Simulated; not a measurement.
Polarisability of neutral carbon, [He] 2s2 2p2, at imaginary frequency. Calculated with a radial shooting solver on a logarithmic mesh with Libxc functionals: scalar-relativistic Kohn-Sham, LDA (Slater exchange, VWN5 correlation), spin-polarised, spherical densities, finite nucleus; open shells are filled with parallel spins first; Fermi nuclear charge, rms radius 2.4702 fm. Response by self-consistent Sternheimer equations with the Hartree and adiabatic LDA kernel, the relativistic mass of each level held fixed and spin-orbit coupling left out.

| w (hartree) | alpha1(iw) (bohr^3) |
|---|---|
| 0.00266 | 13.37 |
| 0.0143 | 13.35 |
| 0.0360 | 13.23 |
| 0.0697 | 12.86 |
| 0.118 | 12.04 |
| 0.186 | 10.62 |
| 0.280 | 8.657 |
| 0.413 | 6.443 |
| 0.605 | 4.356 |
| 0.892 | 2.665 |
| 1.35 | 1.460 |
| 2.12 | 0.6998 |
| 3.59 | 0.2799 |
| 6.94 | 0.08579 |
| 17.5 | 0.01619 |

Static values: alpha1 = 13.37 bohr^3 (1.982 angstrom^3; uncoupled 17.90). C6 = 54.08, triple-dipole C9 = 518.0 atomic units. One-pole (London) frequency 4 C6 / (3 alpha1^2) = 0.403 hartree, against 0.227 for minus the highest occupied eigenvalue. Recommended static value: 11.3 bohr^3 (Schwerdtfeger and Nagle, 2023 table).

The calculation behind this took 7 s of wall time on one thread (processor not recorded).
